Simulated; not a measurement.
Fractional charge and spin in the 6p shell of mendelevium: the spin-up occupation runs from 2 to 3 and the spin-down occupation from 2 to 3; the fullest corner is Md, [Hg] 5f(up 6.5, down 6.5) 7s2 6p(up 3, down 3). Method: scalar-relativistic Kohn-Sham, r2SCAN, spin-polarised, spherical densities, finite nucleus; meta-GGA in the generalised Kohn-Sham scheme; Fermi nuclear charge, rms radius of each element as measured or else 0.836 A^(1/3) + 0.57 fm; computed with a radial shooting solver on a logarithmic mesh with Libxc functionals. Energy (eV) above the fullest corner. The planes named below are the two flat planes that join the four corners, with an edge along up + down = one added electron.

down \ up       2    2.25     2.5    2.75       3
2          73.953  62.173  51.103  40.732  31.050
2.25       62.173  51.183  40.889  31.279  22.340
2.5        51.103  40.889  31.356  22.489  14.275
2.75       40.732  31.279  22.489  14.347   6.835
3          31.050  22.340  14.275   6.835   0.000

Corners above the fullest one (they belong to Md+ and the next ion): (up 3, down 2) 31.050 eV, (up 2, down 3) 31.050 eV, (up 2, down 2) 73.953 eV. With half an added electron in each spin the energy lies 0.306 eV from the planes, and with half an added electron in spin up alone -1.398 eV. The planes are only a guide here: the flat-plane condition holds for ground states with one frontier orbital, while this shell lies below other occupied shells, so the corners above the fullest one are inner-hole states and not the ground states of those ions.

Run times: 15 timed runs behind this took 0.25 to 2.5 s of wall time each (median 0.28 s), on one thread (processor not recorded).
